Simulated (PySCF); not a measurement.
Ga(Cl)3(SH2) (Cl₃GaH₂S), SMILES S.[Cl][Ga]([Cl])[Cl] (of its parts, which are bonded in the computed structure), neutral, multiplicity 1. Atoms are numbered in the order given.

```xyz
7

Ga     0.2294    -0.1828     0.0000
Cl     2.1054     0.8872     0.0000
Cl    -0.4107    -1.1397     1.8473
Cl    -0.4107    -1.1397    -1.8473
S     -1.5329     1.7029     0.0000
H     -2.2067     1.0431     0.9878
H     -2.2067     1.0431    -0.9878
```

The structure is a stationary point at PBE-D3(BJ)/def2-SVP. The structure was generated by enumeration; whether it is a known compound was not checked.

Method: PBE-D3(BJ)/def2-SVP in PySCF.

Frequencies are harmonic and unscaled.

```tsv
mode	ν (cm⁻¹)	IR (km/mol)	moving atoms (share of kinetic energy)
1	65	6.9	H 63 %, Cl 20 %, S 9 %
2	80	1.3	Cl 52 %, S 39 %
3	96	1.3	Cl 51 %, S 28 %, H 21 %
4	119	6.1	Cl 78 %, Ga 20 %
5	126	15.6	Cl 59 %, H 19 %, Ga 17 %
6	142	22.9	Cl 52 %, Ga 28 %, S 18 %
7	191	20.6	S 61 %, Ga 35 %
8	346	5.5	Cl 96 %
9	407	57.4	Cl 52 %, Ga 28 %, H 19 %
10	411	82.5	H 51 %, Cl 32 %, Ga 13 %
11	451	58.2	H 40 %, Ga 30 %, Cl 28 %
12	475	11.1	H 77 %, Ga 13 %, Cl 8 %
13	1135	0.0	H 97 %
14	2590	10.7	H 97 %
15	2614	14.0	H 97 %
```
